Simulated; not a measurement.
`B[SiH2][GeH3]` + `CCO` → `BOCC` + `[SiH3][GeH3]`  (cleavage of the B–Si bond)

Isolated molecules relaxed with PBE0-D4/def2-TZVP; ΔE leaves out vibrations. CBS: MP2 limit from def2 TZ/QZ plus the TZ coupled-cluster correction, frozen cores. For Ge outer-core shells are correlated without core-valence functions, which leaves a few kJ/mol of doubt a bond. Scalar relativity is left out up to krypton. Each species was taken in one conformer, which may not be the lowest.

`B[SiH2][GeH3]`:

Cartesian coordinates in Å:
```
B -0.803 -1.302 1.135
Si 0.595 0.083 0.870
Ge 0.132 0.822 -1.366
H -1.891 -1.005 1.531
H -0.618 -2.433 0.794
H 1.998 -0.414 0.882
H 0.489 1.276 1.753
H -1.296 1.383 -1.472
H 0.272 -0.339 -2.365
H 1.123 1.929 -1.762
```

`CCO`:

Cartesian coordinates in Å:
```
C -0.089 -0.662 0.623
C 0.437 0.421 -0.294
O -0.411 0.666 -1.398
H 0.615 -0.858 1.436
H -0.249 -1.590 0.071
H -1.041 -0.365 1.076
H 1.395 0.119 -0.724
H 0.616 1.345 0.273
H -1.273 0.924 -1.062
```

`BOCC`:

```xyz
11

B     1.402   -1.099   -0.837
O     0.788   -0.660    0.268
C    -0.577   -0.263    0.272
C    -0.691    1.209    0.583
H     2.557   -1.397   -0.736
H     0.797   -1.180   -1.875
H    -1.029   -0.499   -0.698
H    -1.080   -0.858    1.039
H    -0.213    1.439    1.536
H    -0.213    1.808   -0.196
H    -1.742    1.500    0.644
```

`[SiH3][GeH3]`:

Cartesian coordinates in Å:
```
Si 0.466 -0.978 -0.517
Ge -0.456 0.960 0.508
H 0.045 -2.197 0.224
H 1.950 -0.902 -0.512
H -0.005 -1.085 -1.923
H -1.993 0.895 0.501
H -0.022 2.228 -0.246
H 0.016 1.078 1.966
```

| species | CCSD(T)/CBS(def2) energy (Eh) |
| --- | --- |
| `B[SiH2][GeH3]` | -2394.14795 |
| `CCO` | -154.88256 |
| `BOCC` | -180.31191 |
| `[SiH3][GeH3]` | -2368.78170 |

(1) Work out ΔE.

Largest T1 diagnostic among the species: 0.013.

Results:

(1) ΔE = (-180.31191) + (-2368.78170) − (-2394.14795) − (-154.88256) = -0.06310 Eh = -165.7 kJ/mol.

From BLYP to BHLYP (50 % exact exchange), in def2-TZVPP and without D4, ΔE moves by −4.5 kJ/mol. At CCSD(T), def2-SVP lies −22.3 kJ/mol from the extrapolated value and def2-TZVPP −2.0 kJ/mol. In def2-TZVPP, CCSD(T) changes the Hartree–Fock value by +8.7 kJ/mol (the triples alone add −0.1 kJ/mol) and MP2 changes it by +4.1 kJ/mol.

Wall-clock times of runs on species here (8 to 11 atoms): PBE0-D4/def2-TZVPP single point (4 runs), 0.8 to 4 s each; CCSD(T)/def2-SVP single point (4 runs), 0.8 to 5.5 s each; PBE0-D4/def2-TZVP relaxation (4 runs), 3.3 to 39 s each; CCSD(T)/def2-TZVPP single point (4 runs), 10 s to 1.9 min each; PBE0-D4/def2-TZVP vibrational analysis (4 runs), 26 s to 2.6 min each. They ran on 2 to 4 threads of Arm Neoverse V1 (where recorded). Some hosts were shared, so the times are rough. The program was a development build.
